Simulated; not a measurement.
Values are calculated unless marked as measured or tabulated.
Species: Cn I. Configuration: [Rn] 5f14 6d9 7s2 6f1 (a chosen configuration; the ground configuration is not known).

Level of theory: scalar-relativistic Kohn-Sham, SCAN, spin-unpolarised, spherical densities, finite nucleus; meta-GGA in the generalised Kohn-Sham scheme; Fermi nuclear charge, rms radius 6.07 fm (estimated from 0.836 A^(1/3) + 0.57 fm) (a radial shooting solver on a logarithmic mesh with Libxc functionals).

Energy parts (hartree):
total: -46915.6824
kinetic: 62087.4041
electron-nucleus: -125000.9957
Hartree: 16681.0816
exchange-correlation: -683.1724

Orbitals (lengths in bohr, moments of r in powers of bohr):
| orbital | occ. | eigenvalue (hartree) | <1/r> |
|---|---|---|---|
| 1s | 2 | -7068.354 | 187.1 |
| 2s | 2 | -1440.724 | 44.21 |
| 2p | 6 | -1082.394 | 31.39 |
| 3s | 2 | -386.8480 | 15.74 |
| 3p | 6 | -291.0608 | 12.29 |
| 3d | 10 | -232.7145 | 11.04 |
| 4s | 2 | -110.8818 | 6.867 |
| 4p | 6 | -79.85544 | 5.589 |
| 4d | 10 | -57.56081 | 4.993 |
| 4f | 14 | -36.90759 | 4.627 |
| 5s | 2 | -28.86822 | 3.240 |
| 5p | 6 | -18.60230 | 2.656 |
| 5d | 10 | -10.47292 | 2.273 |
| 6s | 2 | -5.31500 | 1.470 |
| 5f | 14 | -3.04774 | 1.831 |
| 6p | 6 | -2.60353 | 1.124 |
| 6d | 9 | -0.63029 | 0.7683 |
| 7s | 2 | -0.62825 | 0.5469 |
| 6f | 1 | -0.01424 | 0.06017 |

The highest occupied level is 6f at -0.388 eV. The density falls to 0.001 e/bohr^3 at r = 4.02 bohr. Summed over all electrons, <r^2> = 443.0 bohr^2, which gives a Langevin (diamagnetic) susceptibility term of -351 x 10^-6 cm^3/mol.

Time and hardware: the calculation behind this needed 0.21 s (wall time) on one thread (processor not recorded).
